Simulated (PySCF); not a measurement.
Nuclear repulsion and electron count by hand

System: silanone (H2OSi), singlet, geometry from GFN2-xTB. Level: HF/def2-SVPD in PySCF. Sums are taken with unrounded values, so a last digit can differ.

Coordinates (Å):

```
atom         x         y         z
----  --------  --------  --------
Si1    0.06685  -0.42676   0.00274
O2    -0.16591   1.05909  -0.00680
H3    -0.98466  -1.43402  -0.00032
H4     1.37600  -1.06410   0.01637
```

**Question.** Work out the nuclear repulsion energy and the numbers of alpha and beta electrons.

**Answer.** In atomic units each pair adds Z_i Z_j / r_ij, with r in bohr (1 bohr = 0.529177 Å).
| pair | r (Å) | r (bohr) | Z_i Z_j | term (Eh) |
|---|---|---|---|---|
| Si1-O2 | 1.5040 | 2.8421 | 112 | 39.4069 |
| Si1-H3 | 1.4561 | 2.7516 | 14 | 5.0879 |
| Si1-H4 | 1.4561 | 2.7516 | 14 | 5.0879 |
| O2-H3 | 2.6241 | 4.9589 | 8 | 1.6133 |
| O2-H4 | 2.6241 | 4.9589 | 8 | 1.6133 |
| H3-H4 | 2.3895 | 4.5155 | 1 | 0.2215 |
The sum is 53.0306 Eh; PySCF gives 53.0306 Eh. The atomic numbers add up to 24, so at charge +0 there are 24 electrons; multiplicity 1 means 0 unpaired, so 12 alpha and 12 beta.
